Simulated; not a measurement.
Problem. Spin polarisation of the 4d8 shell in the palladium ion Pd2+. Start: [Kr] 4d(up 4, down 4); electrons of 4d are moved from spin down to spin up, other shells keep equal spins. Calculated with a radial shooting solver on a logarithmic mesh with Libxc functionals: non-relativistic Kohn-Sham, TPSS, spin-polarised, spherical densities, point nucleus; meta-GGA in the generalised Kohn-Sham scheme. Estimate the energy gained and the exchange splitting at a moment of 2 Bohr magnetons.

Solution. At moment 2 the spin-polarisation energy is -0.781 eV and the 4d exchange splitting 1.563 eV, that is 0.782 eV per Bohr magneton; E = -I m^2/4 would give I = 0.781 eV.

Time and hardware: of two timed runs behind this, the shorter needed 0.22 s of wall time and the longer 0.23 s, on one thread (processor not recorded).
